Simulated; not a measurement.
Reactions of CH6AlFO2Si (`C[O][Al]([F])[O][SiH3]`).

Isolated molecules relaxed with PBE0-D4/def2-TZVP; ΔE leaves out vibrations. CBS: MP2 limit from def2 TZ/QZ plus the TZ coupled-cluster correction, frozen cores. This one scheme is used for every species. Triplets are unrestricted, without spin–orbit coupling. Elements past krypton have def2 core potentials. For In outer-core shells are correlated without core-valence functions, which leaves a few kJ/mol of doubt a bond. One conformer a species, not always the lowest.

Q: Order these by ΔE at CCSD(T)/CBS, lowest first. (Best estimate.)
A. `C[O][Al]([F])[O][SiH3]` + H₂O → `C[O][Al]([OH])[O][SiH3]` + H–F
B. `C[O][Al]([F])[O][SiH3]` + `[OH][In]([SH])[Cl]` → `[SiH3][O][In]([SH])[Cl]` + `C[O][Al]([OH])[F]`
C. `C[O][Al]([F])[O][SiH3]` + `CCCF` → `FCCC[SiH3]` + `C[O][Al]([OH])[F]`
D. `C[O][Al]([F])[O][SiH3]` → `C[O][Al]([OH])[F]` + `[SiH2]`
E. `C[O][Al]([F])[O][SiH3]` → `[CH2]` (triplet) + `[OH][Al]([F])[O][SiH3]`
F. `C[O][Al]([F])[O][SiH3]` + `CNB[SiH3]` → `CN([SiH3])B[SiH3]` + `C[O][Al]([OH])[F]`
G. `C[O][Al]([F])[O][SiH3]` + dimethylamine → `C[O][Al]([O][SiH3])[N](C)C` + H–F
H. `C[O][Al]([F])[O][SiH3]` + CH₃OH → `C[O][Al]([F])[O]C` + silanol

A: B (+1.3 kcal/mol), H (+7.9 kcal/mol), A (+11.1 kcal/mol), F (+18.6 kcal/mol), G (+22.0 kcal/mol), C (+27.7 kcal/mol), D (+81.9 kcal/mol), E (+89.1 kcal/mol).

Largest T1 diagnostic: 0.015, for `[OH][In]([SH])[Cl]`.

Wall times of runs on species here: PBE0-D4/def2-TZVP vibrational analysis (13 runs), 0.8 s to 4 min each. They ran on 2 to 4 threads of various AMD EPYC, Arm Neoverse and Intel Xeon processors (where recorded), plus one NVIDIA H100 GPU for one of the runs. Some shared hosts and GPUs; development build.
